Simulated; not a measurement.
One start relaxed at several levels (unnamed code in def2-TZVP; correlated levels with the program's default frozen cores; r2SCANh unrestricted, CAM-B3LYP unrestricted, MP2 restricted, CCSD(T) restricted): [CH2F]+, multiplicity 1.

```xyz
4

C     -0.0531     0.0044     0.0029
F      1.1646    -0.1086    -0.0272
H     -0.6492    -0.9006    -0.0072
H     -0.4622     1.0048     0.0315
```
Charge +1, spin multiplicity 1.

MP2 started from a stationary point reached with r2SCANh/def2-TZVP; CCSD(T) started from a stationary point reached with r2SCANh/def2-TZVP. Bonds are judged by distance (1.2 times the sum of covalent radii, 1.32 for bridging hydrogen, 1.5 where pieces are held stiffly; atoms across a flat four-ring of two O, N, S or halogen bridges, and doubly bridged s-block atoms, are not joined).

```
level      first stationary point  lowering from it (kcal/mol)              final structure  point group  C–F bonds (Å)  C–H bonds (Å)  lowest mode (cm⁻¹)  rough cost (core-s, shared machine)
---------  ----------------------  ---------------------------  ---------------------------  -----------  -------------  -------------  ------------------  -----------------------------------
r2SCANh                   minimum                          0.0  same bonds, trigonal planar          C2v          1.227          1.095                1256                                   20
CAM-B3LYP                 minimum                          0.0  same bonds, trigonal planar          C2v          1.227          1.096                1249                                   20
MP2                       minimum                          0.0  same bonds, trigonal planar          C2v          1.230          1.092                1268        20 (from a pre-relaxed start)
CCSD(T)                   minimum                          0.0  same bonds, trigonal planar          C2v          1.233          1.096                1254        60 (from a pre-relaxed start)
```

No other multiplicity that converged ends lower.
r2SCANh, CAM-B3LYP: At the end point <S²> = 0.00.
